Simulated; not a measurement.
Input (PBE/def2-TZVPD):

Input:
```yaml
crystal:
  periodic: [false, false, false]
  atoms:
    - {symbol: C, position_ang: [-1.04362215, 0.14891845, -0.14969924]}
    - {symbol: S, position_ang: [0.55418527, -0.01630678, 0.03077809]}
    - {symbol: H, position_ang: [-1.39596080, 0.95534934, -0.78706621]}
    - {symbol: H, position_ang: [-1.76903875, -0.49975121, 0.32998966]}
    - {symbol: H, position_ang: [0.55976817, -1.08820041, 0.86282249]}
basis:
  gaussian:
    orbitals: def2-TZVPD
hamiltonian:
  xc: {name: PBE}
total_charge: 1
output: {forces: true}
```

Output:

```
Functional definition: PBE
integrals: 0.03 GiB planned
620 factors; their error is unknown
mean field: 0.25 GiB planned
mean field evaluation 1: about -11891.7885 eV, gradient 8.0e1 eV
mean field evaluation 2: about -11860.1107 eV, gradient 1.2e2 eV
mean field evaluation 4: about -11906.3962 eV, gradient 1.2e1 eV
mean field evaluation 8: about -11906.7863 eV, gradient 1.7e-1 eV
mean field evaluation 16: about -11906.7653 eV, gradient 5.5e-5 eV
mean field -11906.76532984 eV, -437.5655551762 hartree, gradient 5.5e-5 eV, S^2 0.000000; 0 other end points of the search recorded, 0 dependent functions left out
the calculation of the forces begins
reference -11906.76535869 eV, -437.5655562363 hartree; 12, 12 occupied and 98, 98 virtual orbitals, 620 factors
Total energy: -11906.76535869 eV, -437.5655562363 hartree
Atom 0 at    -1.043622     0.148918    -0.149699 Å, force    -0.015900    -0.038281     0.029189 eV/Å
Atom 1 at     0.554185    -0.016307     0.030778 Å, force     0.319732     0.229646    -0.167765 eV/Å
Atom 2 at    -1.395961     0.955349    -0.787066 Å, force    -0.082866     0.237974    -0.187393 eV/Å
Atom 3 at    -1.769039    -0.499751     0.329990 Å, force    -0.204663    -0.188332     0.139465 eV/Å
Atom 4 at     0.559768    -1.088200     0.862822 Å, force    -0.016303    -0.241007     0.186504 eV/Å
Dipole moment:    -0.289651    -0.126844     0.088967 e Å
```

It need not be the lowest isomer of its formula.
